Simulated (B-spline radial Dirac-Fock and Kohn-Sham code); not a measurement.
# How the binding energies of Po²⁴⁺ add up

System: the Po²⁴⁺ ion, [Kr] 4d10 4f14; nuclear rms radius 5.5628 fm (A = 209).

Model: Dirac-Fock energy differences between relaxed states, corrected for Breit and QED terms. Program: a radial B-spline solver. The model has no electron correlation. Energies are counted from the vacuum level.

All terms are in eV, carry their sign (relaxation lowers the binding energy) and add up to the binding energy; ⟨r⟩ is the mean radius of the orbital in the initial state.

| subshell | −ε (Koopmans) | relaxation | Gaunt | retardation | self-energy | vacuum polarisation | binding energy | ⟨r⟩ (bohr) |
| --- | --- | --- | --- | --- | --- | --- | --- | --- |
| K | 94377.0 | -83.18 | -386.64 | 36.46 | -238.48 | 52.57 | 93757.7 | 0.016 |
| L1 | 17698.4 | -45.33 | -44.99 | 3.35 | -36.84 | 7.71 | 17582.3 | 0.065 |
| L2 | 17009.3 | -50.33 | -76.65 | 7.82 | -1.82 | 0.63 | 16889.0 | 0.053 |
| L3 | 14547.3 | -45.94 | -50.70 | 11.46 | -3.21 | -0.24 | 14458.7 | 0.062 |
| M1 | 4826.8 | -21.14 | -8.80 | 0.65 | -8.66 | 1.78 | 4790.6 | 0.168 |
| M2 | 4517.1 | -22.39 | -15.06 | 1.33 | -0.67 | 0.16 | 4480.4 | 0.159 |
| M3 | 3955.9 | -20.07 | -9.64 | 2.29 | -0.87 | -0.06 | 3927.6 | 0.175 |
| M4 | 3456.7 | -23.14 | -6.92 | 0.69 | 0.53 | -0.07 | 3427.8 | 0.152 |
| M5 | 3339.1 | -22.34 | -4.90 | 0.75 | 0.22 | -0.07 | 3312.8 | 0.157 |
| N1 | 1611.8 | -4.94 | -2.21 | 0.19 | -2.27 | 0.47 | 1603.0 | 0.368 |
| N2 | 1475.5 | -5.01 | -3.65 | 0.34 | -0.17 | 0.04 | 1467.1 | 0.368 |
| N3 | 1332.4 | -4.03 | -2.24 | 0.58 | -0.22 | -0.02 | 1326.5 | 0.399 |
| N4 | 1110.6 | -4.17 | -1.35 | 0.14 | 0.11 | -0.02 | 1105.3 | 0.399 |
| N5 | 1083.2 | -3.86 | -0.88 | 0.16 | 0.04 | -0.01 | 1078.7 | 0.409 |
| N6 | 793.2 | -4.29 | -0.22 | -0.01 | 0.08 | -0.01 | 788.7 | 0.404 |
| N7 | 786.7 | -4.12 | -0.01 | 0.00 | 0.06 | -0.01 | 782.6 | 0.409 |

For the deepest level, K (1s), the Breit terms make up -0.373 % of the binding energy, QED -0.198 % and orbital relaxation -0.089 %.

Spin-orbit splittings: 2p 2430.3 eV, 3p 552.8 eV, 3d 115.1 eV, 4p 140.6 eV, 4d 26.60 eV, 4f 6.15 eV.

Going to the tabulated ground configuration of the next ion removes an electron from N7 (4f7/2), computed at 782.6 eV. NIST lists 740 ± 40 eV as the ionisation energy of this species (theoretical), -42.58 eV from the computed value.
